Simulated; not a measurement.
A set of 12 reactions (hydrogenolysis), with CCSD(T)/CBS values in kJ/mol:

```tsv
reaction	ΔE
`CB([SiH3])[SiH3]` + H₂ → `CB[SiH3]` + SiH₄	-31.9
`C[SiH2]B(O)O` + H₂ → `OB(O)[SiH3]` + CH₄	-24.5
`O[SiH]([SiH3])[SeH]` + H₂ → `O[SiH2][SeH]` + SiH₄	-20.3
`C[CH2][AlH][SiH3]` + H₂ → `[CH3][AlH][SiH3]` + CH₄	-84.2
`CB1C=C(F)[SiH2]1` + H₂ → `FC1=CB[SiH2]1` + CH₄	-18.3
`[CH3][Ga]([F])[SiH3]` + H₂ → `[CH3][GaH][F]` + SiH₄	1.0
`B[SiH]([GeH3])C=O` + H₂ → `B[SiH2][GeH3]` + `C=O`	-33.8
`CC(O)(S)S` + H₂ → `CC(O)S` + H₂S	-55.4
`OC(F)(F)[SiH3]` + H₂ → `OC(F)[SiH3]` + H–F	-45.2
`[SiH3]CCSS` + H₂ → `CCSS` + SiH₄	-29.8
`O[SiH2]C[Si](O)(O)O` + H₂ → `C[Si](O)(O)O` + `O[SiH3]`	7.8
`C[SiH](F)C=N` + H₂ → `C[SiH2]C=N` + H–F	120.8
```

Program: an electronic-structure code. Geometries: PBE0-D4/def2-TZVP. ΔE: electronic, gas phase. CCSD(T)/CBS is the MP2 limit (def2-TZVPP, def2-QZVPP) plus CCSD(T) − MP2 in def2-TZVPP, frozen cores. This one scheme is used for every species. Functionals use def2-TZVPP. B3LYP here is the variant with VWN-RPA as its local correlation; programs differ in this. For Ga, Ge, Se outer-core shells are correlated without core-valence functions, which leaves a few kJ/mol of doubt a bond. Scalar relativity is left out up to krypton. Each species was taken in one conformer, which may not be the lowest.

Give the mean, mean absolute and largest difference (level minus CCSD(T)/CBS, kJ/mol) for: r2SCAN-D4, PBE0-D4, ωB97M-V, PBE, r2SCAN, PBE0, B3LYP, HF/def2-TZVPP, MP2/def2-TZVPP, HF/def2-QZVPP, MP2/def2-QZVPP, SCS-MP2/def2-QZVPP, HF/CBS(def2), MP2/CBS(def2). (An estimate is asked.)

The calculation gave: 
```csv
level,mean,mean absolute,largest
r2SCAN-D4,5.8,6.2,21.1
PBE0-D4,2.3,3.7,8.7
ωB97M-V,0.1,3.5,14.4
PBE,1.3,6.0,12.5
r2SCAN,4.0,5.2,20.8
PBE0,-3.5,4.9,-9.7
B3LYP,-9.9,11.6,-20.0
HF/def2-TZVPP,-25.7,26.9,-38.7
MP2/def2-TZVPP,1.2,2.8,5.3
HF/def2-QZVPP,-25.8,27.1,-39.3
MP2/def2-QZVPP,2.5,3.4,8.1
SCS-MP2/def2-QZVPP,-3.4,4.0,-8.9
HF/CBS(def2),-25.8,27.1,-39.4
MP2/CBS(def2),3.5,4.2,10.5
```

The largest T1 diagnostic in the set is 0.015, for `B[SiH]([GeH3])C=O` (customary mark 0.02).

CCSD(T)/CBS is a level of theory with its own doubt, and the functionals carry their triple-zeta basis error, so these figures describe this set and don't rank the functionals.

Wall times of runs on species here (2 to 15 atoms): PBE0-D4/def2-TZVPP single point (31 runs), 0.05 to 10 s each on 2 to 4 threads, plus one NVIDIA H100 GPU for 2 of the runs; CCSD(T)/def2-QZVPP single point (6 runs), 0.15 to 12 s each on 2 threads; MP2/def2-QZVPP single point (25 runs), 4.3 to 49 s each on 2 to 4 threads, plus one NVIDIA H100 GPU for one of the runs; PBE0-D4/def2-TZVP vibrational analysis (21 runs), 0.15 s to 3.1 min each on 2 to 4 threads, plus one NVIDIA H100 GPU for one of the runs. They ran on various AMD EPYC, Arm Neoverse and Intel Xeon processors (where recorded). Some hosts and some GPUs were shared with other jobs. The program was a development build.
